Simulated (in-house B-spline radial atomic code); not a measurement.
Ionisation energies along the 40-electron series, configuration [Kr] 4d4, as differences of self-consistent energies. NIST's values go from ground level to ground level; the uncertainty of those that are theory runs from under 0.1 % in few-electron ions to several per cent in heavy many-electron ones. Computed with an all-electron radial atomic-structure program (B-spline basis): non-relativistic Hartree-Fock, average of the configuration, point nuclei.

For ions that NIST doesn't list, the configuration is carried over from the isoelectronic series.

This level leaves out relativity, spin-orbit splitting included, which matters for heavy ions.

```json
{"ion": "Bk57+", "configuration after": "[Kr] 4d3", "ionisation energy (eV)": "3561.3", "IE/(q+1)² (eV)": "1.0586", "-ε less Coulomb ΔSCF (eV)": "1.1583", "tabulated value (eV)": "3630", "tabulated kind": "tabulated theory", "computed minus tabulated (eV)": "-69"}
{"ion": "Cf58+", "configuration after": "[Kr] 4d3", "ionisation energy (eV)": "3673.8", "IE/(q+1)² (eV)": "1.0554", "-ε less Coulomb ΔSCF (eV)": "1.1604", "tabulated value (eV)": "3747", "tabulated kind": "tabulated theory", "computed minus tabulated (eV)": "-73"}
{"ion": "Es59+", "configuration after": "[Kr] 4d3", "ionisation energy (eV)": "?", "IE/(q+1)² (eV)": "?", "-ε less Coulomb ΔSCF (eV)": "?", "tabulated value (eV)": "?", "tabulated kind": "tabulated theory", "computed minus tabulated (eV)": "?"}
{"ion": "Fm60+", "configuration after": "[Kr] 4d3", "ionisation energy (eV)": "3904.0", "IE/(q+1)² (eV)": "1.0492", "-ε less Coulomb ΔSCF (eV)": "1.1644", "tabulated value (eV)": "3986", "tabulated kind": "tabulated theory", "computed minus tabulated (eV)": "-82"}
{"ion": "Md61+", "configuration after": "[Kr] 4d3", "ionisation energy (eV)": "4021.7", "IE/(q+1)² (eV)": "1.0462", "-ε less Coulomb ΔSCF (eV)": "1.1664", "tabulated value (eV)": "4109", "tabulated kind": "tabulated theory", "computed minus tabulated (eV)": "-87"}
{"ion": "No62+", "configuration after": "[Kr] 4d3", "ionisation energy (eV)": "4141.1", "IE/(q+1)² (eV)": "1.0434", "-ε less Coulomb ΔSCF (eV)": "1.1683", "tabulated value (eV)": "4234", "tabulated kind": "tabulated theory", "computed minus tabulated (eV)": "-93"}
{"ion": "Lr63+", "configuration after": "[Kr] 4d3", "ionisation energy (eV)": "4262.1", "IE/(q+1)² (eV)": "1.0406", "-ε less Coulomb ΔSCF (eV)": "1.1702", "tabulated value (eV)": "4360", "tabulated kind": "tabulated theory", "computed minus tabulated (eV)": "-98"}
{"ion": "Rf64+", "configuration after": "[Kr] 4d3", "ionisation energy (eV)": "4384.9", "IE/(q+1)² (eV)": "1.0379", "-ε less Coulomb ΔSCF (eV)": "1.172", "tabulated value (eV)": "4489", "tabulated kind": "tabulated theory", "computed minus tabulated (eV)": "-104"}
{"ion": "Db65+", "configuration after": "[Kr] 4d3", "ionisation energy (eV)": "4509.4", "IE/(q+1)² (eV)": "1.0352", "-ε less Coulomb ΔSCF (eV)": "1.1738", "tabulated value (eV)": "4620", "tabulated kind": "tabulated theory", "computed minus tabulated (eV)": "-111"}
{"ion": "Sg66+", "configuration after": "[Kr] 4d3", "ionisation energy (eV)": "?", "IE/(q+1)² (eV)": "?", "-ε less Coulomb ΔSCF (eV)": "?", "tabulated value (eV)": "?", "tabulated kind": "tabulated theory", "computed minus tabulated (eV)": "?"}
{"ion": "Bh67+", "configuration after": "[Kr] 4d3", "ionisation energy (eV)": "4763.5", "IE/(q+1)² (eV)": "1.0302", "-ε less Coulomb ΔSCF (eV)": "1.1772", "tabulated value (eV)": "4890", "tabulated kind": "tabulated theory", "computed minus tabulated (eV)": "-127"}
{"ion": "Hs68+", "configuration after": "[Kr] 4d3", "ionisation energy (eV)": "4893.1", "IE/(q+1)² (eV)": "1.0277", "-ε less Coulomb ΔSCF (eV)": "1.1789", "tabulated value (eV)": "5020", "tabulated kind": "tabulated theory", "computed minus tabulated (eV)": "-127"}
{"ion": "Mt69+", "configuration after": "[Kr] 4d3", "ionisation energy (eV)": "?", "IE/(q+1)² (eV)": "?", "-ε less Coulomb ΔSCF (eV)": "?", "tabulated value (eV)": "?", "tabulated kind": "tabulated theory", "computed minus tabulated (eV)": "?"}
{"ion": "Ds70+", "configuration after": "[Kr] 4d3", "ionisation energy (eV)": "5157.4", "IE/(q+1)² (eV)": "1.0231", "-ε less Coulomb ΔSCF (eV)": "1.1822", "tabulated value (eV)": "5300", "tabulated kind": "tabulated theory", "computed minus tabulated (eV)": "-143"}
{"ion": "Rg71+", "configuration after": "[Kr] 4d3", "ionisation energy (eV)": "5292.1", "IE/(q+1)² (eV)": "1.0209", "-ε less Coulomb ΔSCF (eV)": "1.1838", "tabulated value (eV)": "-", "tabulated kind": "-", "computed minus tabulated (eV)": "-"}
{"ion": "Cn72+", "configuration after": "[Kr] 4d3", "ionisation energy (eV)": "5428.5", "IE/(q+1)² (eV)": "1.0187", "-ε less Coulomb ΔSCF (eV)": "1.1853", "tabulated value (eV)": "-", "tabulated kind": "-", "computed minus tabulated (eV)": "-"}
{"ion": "Fl74+", "configuration after": "[Kr] 4d3", "ionisation energy (eV)": "5706.5", "IE/(q+1)² (eV)": "1.0145", "-ε less Coulomb ΔSCF (eV)": "1.1884", "tabulated value (eV)": "-", "tabulated kind": "-", "computed minus tabulated (eV)": "-"}
{"ion": "Mc75+", "configuration after": "[Kr] 4d3", "ionisation energy (eV)": "5848.0", "IE/(q+1)² (eV)": "1.0125", "-ε less Coulomb ΔSCF (eV)": "1.1898", "tabulated value (eV)": "-", "tabulated kind": "-", "computed minus tabulated (eV)": "-"}
{"ion": "Lv76+", "configuration after": "[Kr] 4d3", "ionisation energy (eV)": "5991.2", "IE/(q+1)² (eV)": "1.0105", "-ε less Coulomb ΔSCF (eV)": "1.1913", "tabulated value (eV)": "-", "tabulated kind": "-", "computed minus tabulated (eV)": "-"}
{"ion": "Ts77+", "configuration after": "[Kr] 4d3", "ionisation energy (eV)": "6136.2", "IE/(q+1)² (eV)": "1.0086", "-ε less Coulomb ΔSCF (eV)": "1.1927", "tabulated value (eV)": "-", "tabulated kind": "-", "computed minus tabulated (eV)": "-"}
{"ion": "Og78+", "configuration after": "[Kr] 4d3", "ionisation energy (eV)": "6282.8", "IE/(q+1)² (eV)": "1.0067", "-ε less Coulomb ΔSCF (eV)": "1.1941", "tabulated value (eV)": "-", "tabulated kind": "-", "computed minus tabulated (eV)": "-"}
```

Fill in the row of Es59+.

ionisation energy (eV): 3788.1; IE/(q+1)² (eV): 1.0522; -ε less Coulomb ΔSCF (eV): 1.1624; tabulated value (eV): 3866; computed minus tabulated (eV): -78.

Fill in the row of Sg66+.

ionisation energy (eV): 4635.6; IE/(q+1)² (eV): 1.0327; -ε less Coulomb ΔSCF (eV): 1.1755; tabulated value (eV): 4750; computed minus tabulated (eV): -114.

Fill in the row of Mt69+.

ionisation energy (eV): 5024.4; IE/(q+1)² (eV): 1.0254; -ε less Coulomb ΔSCF (eV): 1.1806; tabulated value (eV): 5160; computed minus tabulated (eV): -136.

Cost: 42 timed runs behind this needed 0.04 to 0.07 s of wall time each (median 0.07 s), on one thread (processor not recorded).
